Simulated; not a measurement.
Species: F+. Configuration: 2s2 2p4 3s2 (not the ground configuration).

Method: Dirac Kohn-Sham, BP86, spin-unpolarised, spherical densities, point nucleus; open shells fill j = l - 1/2 first; computed with a radial shooting solver on a logarithmic mesh with Libxc functionals.

Energy parts (eV):
part                     energy
total                 -1175.385
kinetic                1170.929
electron-nucleus      -2955.280
Hartree                 764.959
exchange-correlation   -155.993

Orbitals (lengths in bohr, moments of r in powers of bohr; <r^-3> diverges for s and p1/2; r(max) is where P^2 peaks):
orbital  occ.  eigenvalue (eV)   <r^-3>  r(max)   <1/r>
2s1/2       2         -81.7371        -  0.6487   1.848
2p1/2       2         -66.7121        -  0.5187   1.847
2p3/2       2         -66.5335    19.10  0.5197   1.843
3s1/2       2         -13.0030        -   2.375  0.4959
3p1/2       0          -9.4158        -   2.552  0.4407
3p3/2       0          -9.4028    1.407   2.555  0.4402
3d3/2       0          -3.9576  0.05984   3.386  0.2929
3d5/2       0          -3.9571  0.05978   3.386  0.2929

The highest occupied level is 3s1/2 at -13.003 eV. The density falls to 0.001 e/bohr^3 at r = 4.21 bohr. Summed over all electrons, <r^2> = 21.16 bohr^2, which gives a Langevin (diamagnetic) susceptibility term of -16.8 x 10^-6 cm^3/mol.

The calculation behind this took 0.06 s on one thread of Arm Neoverse V2. The host was shared, so the time is rough.
